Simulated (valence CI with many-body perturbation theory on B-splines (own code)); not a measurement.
# Cm VII: one-electron terms

Level of theory: valence CI with perturbative core correlation (CI+MBPT): four valence electrons over a frozen Dirac-Fock core [Rn], a basis of 8 s, 8 p, 9 d, 9 f, 6 g, 3 h, 2 i functions for each j, with the one-electron correlation potential Σ1 (screened to all orders), the two-electron term Σ2, the three-electron term Σ3, Breit, model QED; the open f shell's mean field enters the energy denominators; selected single and double excitations, second order for the rest, scaled by the run's own slope (own B-spline code, finite nucleus).

Against measured spectra of neutral and singly charged lanthanides and actinides this method errs by a few hundred cm⁻¹ within a configuration and by up to about 5,000 between configurations. No measured levels were compared; by estimate terms of the open shell hold to a few per cent of their energy, and close levels can change places. Core correlation moves these levels by up to 5000 cm⁻¹, and in measured spectra 5 to 20 % of such shifts remained as error; rates that hang on mixing are uncertain with them. Among the levels kept, up to 370 cm⁻¹ of a level comes from second order outside the variational space, and about a tenth of that is noise between levels of different J, which matters for small intervals. Only levels of the ground parity were solved; by the run's estimate the other parity begins above the list, which can be wrong where configurations are misplaced.

These are the spectroscopic orbitals of the CI (the correlating ones are not listed), shaped by the core and the other valence electrons. h is the expectation value of the core's Dirac-Fock operator, without the valence repulsion; Σ1 is computed up to l = 3 at one energy for each symmetry, that of its lowest orbital but kept below the first core excitation, so for empty shells it is not the orbital's own correlation shift; Breit and QED include the response of the core.

| Orbital | h (hartree) | Σ1 (cm⁻¹) | Breit (cm⁻¹) | QED (cm⁻¹) | ⟨r⟩ (bohr) |
| --- | --- | --- | --- | --- | --- |
| 7s1/2 | -3.3368 | -7721 | 178 | 251 | 2.640 |
| 8s1/2 | -2.0366 | -2638 | 93.7 | 120 | 4.359 |
| 9s1/2 | -1.3817 | -1286 | 52.2 | 66.9 | 6.495 |
| 7p1/2 | -2.9695 | -5847 | 294 | 8.5 | 2.900 |
| 8p1/2 | -1.8558 | -2197 | 153 | 4.7 | 4.717 |
| 9p1/2 | -1.2796 | -1127 | 87.3 | 2.8 | 6.936 |
| 7p3/2 | -2.7536 | -4399 | 95.8 | 18.1 | 3.142 |
| 8p3/2 | -1.7492 | -1778 | 52.5 | 10.0 | 5.012 |
| 9p3/2 | -1.22 | -950 | 39.5 | 6.1 | 7.255 |
| 6d3/2 | -3.9726 | -11063 | 42.9 | -130 | 1.960 |
| 7d3/2 | -2.2335 | -2864 | 54.3 | -34.9 | 3.747 |
| 8d3/2 | -1.4774 | -1314 | 31.8 | -17.0 | 5.872 |
| 6d5/2 | -3.885 | -9401 | -102 | -95.8 | 2.014 |
| 7d5/2 | -2.1969 | -2630 | -2.3 | -24.4 | 3.815 |
| 8d5/2 | -1.4579 | -1237 | 3.5 | -11.7 | 5.954 |
| 5f5/2 | -5.357 | -32002 | -1019 | -419 | 1.080 |
| 6f5/2 | -2.4434 | -5404 | -90.6 | -42.9 | 3.101 |
| 5f7/2 | -5.2873 | -31244 | -1355 | -365 | 1.099 |
| 6f7/2 | -2.432 | -5246 | -133 | -37.9 | 3.120 |
| 5g7/2 | -1.9111 |  | -30.5 | -6.8 | 3.689 |
| 5g9/2 | -1.9136 |  | -31.4 | -6.8 | 3.682 |

Among the shells of the start configuration 5f4, Σ1 is largest in size for 5f5/2, where it is 2.7 % of h.

Lowest root of each symmetry, sizes in configuration state functions:

```csv
J,Parity,Roots,Reference,Variational,Second order,Change by selected CI (cm⁻¹),Change by second order (cm⁻¹)
0,even,3,14,12475,280529,-9606,-18
1,even,5,30,23755,792383,-8184,-33
2,even,10,52,24499,1301471,-8840,-79
3,even,9,54,23181,1391580,-8337,-129
4,even,12,59,23969,1599009,-7554,-116
5,even,10,48,23215,1425586,-7343,-116
6,even,9,39,23665,1260090,-7387,-107
7,even,7,25,23238,1207992,-7542,-98
8,even,6,18,24343,1133122,-7733,-51
9,even,2,7,20497,702150,-7816,-30
10,even,2,3,15130,441755,-7873,-26
```

Cost: the run behind this needed 9.4 min (wall time) on one thread of Intel Xeon at 2.3 GHz. The host was shared with other jobs.
